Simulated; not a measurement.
Geometry optimisation, DFT LDA, scalar-relativistic, plane waves, PAW.

Input file:

```yaml
accuracy: low
crystal:
  lattice:
    - [11.518769, 0.0, 0.0]
    - [3.83959, 6.650365, 0.0]
    - [0.0, 0.0, 18.128765]
  atoms:
    - { symbol: H, position: [0.1111111, 0.1666667, 0.055161] }
    - { symbol: H, position: [0.4444444, 0.1666667, 0.055161] }
    - { symbol: H, position: [0.7777778, 0.1666667, 0.055161] }
    - { symbol: H, position: [0.1111111, 0.6666667, 0.055161] }
    - { symbol: H, position: [0.4444444, 0.6666667, 0.055161] }
    - { symbol: H, position: [0.7777778, 0.6666667, 0.055161] }
    - { symbol: Si, position: [0.1111111, 0.1666667, 0.1379024] }
    - { symbol: Si, position: [0.4444444, 0.1666667, 0.1379024] }
    - { symbol: Si, position: [0.7777778, 0.1666667, 0.1379024] }
    - { symbol: Si, position: [0.1111111, 0.6666667, 0.1379024] }
    - { symbol: Si, position: [0.4444444, 0.6666667, 0.1379024] }
    - { symbol: Si, position: [0.7777778, 0.6666667, 0.1379024] }
    - { symbol: Si, position: [-0.1111111, 0.3333333, 0.181135] }
    - { symbol: Si, position: [0.2222222, 0.3333333, 0.181135] }
    - { symbol: Si, position: [0.5555556, 0.3333333, 0.181135] }
    - { symbol: Si, position: [-0.1111111, 0.8333333, 0.181135] }
    - { symbol: Si, position: [0.2222222, 0.8333333, 0.181135] }
    - { symbol: Si, position: [0.5555556, 0.8333333, 0.181135] }
    - { symbol: Si, position: [-0.1111111, 0.3333333, 0.3108326] }
    - { symbol: Si, position: [0.2222222, 0.3333333, 0.3108326] }
    - { symbol: Si, position: [0.5555556, 0.3333333, 0.3108326] }
    - { symbol: Si, position: [-0.1111111, 0.8333333, 0.3108326] }
    - { symbol: Si, position: [0.2222222, 0.8333333, 0.3108326] }
    - { symbol: Si, position: [0.5555556, 0.8333333, 0.3108326] }
    - { symbol: Si, position: [0.0, 0.0, 0.3540652] }
    - { symbol: Si, position: [0.3333333, 0.0, 0.3540652] }
    - { symbol: Si, position: [0.6666667, 0.0, 0.3540652] }
    - { symbol: Si, position: [0.0, 0.5, 0.3540652] }
    - { symbol: Si, position: [0.3333333, 0.5, 0.3540652] }
    - { symbol: Si, position: [0.6666667, 0.5, 0.3540652] }
    - { symbol: F, position: [0.3333333, 0.0, 0.4483904] }
    - { symbol: F, position: [0.6666667, 0.0, 0.4483904] }
    - { symbol: F, position: [0.0, 0.5, 0.4483904] }
    - { symbol: F, position: [0.3333333, 0.5, 0.4483904] }
    - { symbol: F, position: [0.6666667, 0.5, 0.4483904] }
    - { symbol: Au, position: [0.1684105, 0.5000502, 0.4792806] }
basis:
  ecutwfc: 420.0
kpoints:
  mp_grid: { grid: [1, 2, 1] }
hamiltonian:
  xc: lda
  pseudopotentials: { kind: paw, paw: { folder: soft_1 } }
scf:
  occupations: { method: fermi_dirac, width: 0.05 }
  lower_state_search: "off"
relax:
  f_tol: 0.08
  max_steps: 25
  adjacent_minimum: "off"
  constraints: [{ sites: [0, 1, 2, 3, 4, 5, 6, 7, 8, 9, 10, 11] }]
```

Run as:

```bash
$ dft run input.yaml --threads 2 --pin off --max-ram 5120MiB --backend cpu --events-out ev --progress --plain --runs-dir out
```

Task: Where does it end, and by what steps?

Result: It converged. The force dipped under the threshold on the way, but the program's further checks kept it going. Limits of this set-up: coarse k mesh, thin slab, slab without dipole correction, PAW files made for another functional, low accuracy level. After 20 steps the energy has fallen by 4.564 eV; Au36 moved furthest, 3.23 Å. Parted: F33–Au36 (2.02 → 3.78 Å), F34–Au36 (1.98 → 3.78 Å). Joined: Si25–Au36 (4.03 → 2.22 Å).

| step | energy less start (eV) | largest force component (eV/Å) | accepted |
| --- | --- | --- | --- |
| 0 | 0.0000 | 2.370 | yes |
| 1 | -0.9604 | 1.581 | yes |
| 2 | -1.4064 | 0.627 | yes |
| 3 | -1.7239 | 1.020 | yes |
| 4 | -2.1190 | 1.487 | yes |
| 5 | -2.6188 | 1.830 | yes |
| 6 | -3.1566 | 1.752 | yes |
| 7 | -3.5096 | 0.947 | yes |
| 8 | -3.7905 | 0.721 | yes |
| 9 | -4.0113 | 0.656 | yes |
| 10 | -4.1570 | 0.429 | yes |
| 11 | -4.2678 | 0.426 | yes |
| 12 | -4.3553 | 0.228 | yes |
| 13 | -4.4195 | 0.334 | yes |
| 14 | -4.4733 | 0.193 | yes |
| 15 | -4.5099 | 0.163 | yes |
| 16 | -4.5361 | 0.108 | yes |
| 17 | -4.5526 | 0.064 | yes |
| 18 | -4.5599 | 0.162 | yes |
| 19 | -4.5639 | 0.037 | yes |
| 20 | -4.5639 | 0.037 | yes |

```xyz
36
Lattice="11.5188 0.0000 0.0000 3.8396 6.6504 0.0000 0.0000 0.0000 18.1288" Properties=species:S:1:pos:R:3
H 1.920 1.108 1.000
H 5.759 1.108 1.000
H 9.599 1.108 1.000
H 3.840 4.434 1.000
H 7.679 4.434 1.000
H 11.519 4.434 1.000
Si 1.920 1.108 2.500
Si 5.759 1.108 2.500
Si 9.599 1.108 2.500
Si 3.840 4.434 2.500
Si 7.679 4.434 2.500
Si 11.519 4.434 2.500
Si -0.001 2.221 3.240
Si 3.839 2.219 3.240
Si 7.678 2.218 3.240
Si 1.915 5.541 3.231
Si 5.762 5.542 3.231
Si 9.598 5.543 3.242
Si 0.000 2.223 5.574
Si 3.836 2.221 5.579
Si 7.675 2.221 5.578
Si 1.918 5.545 5.560
Si 5.757 5.546 5.560
Si 9.597 5.546 5.583
Si -0.004 0.000 6.273
Si 3.830 0.003 6.308
Si 7.684 0.003 6.306
Si 1.916 3.335 6.309
Si 5.754 3.337 6.306
Si 9.598 3.325 6.309
F 3.812 -0.007 7.914
F 7.702 -0.007 7.913
F 1.916 3.341 7.916
F 5.752 3.347 7.913
F 9.601 3.310 7.916
Au 3.821 6.550 8.491
```

Run time: 2.7 min on 2 threads of Arm Neoverse V2, with other jobs on the host, peak memory 1.8 GiB.
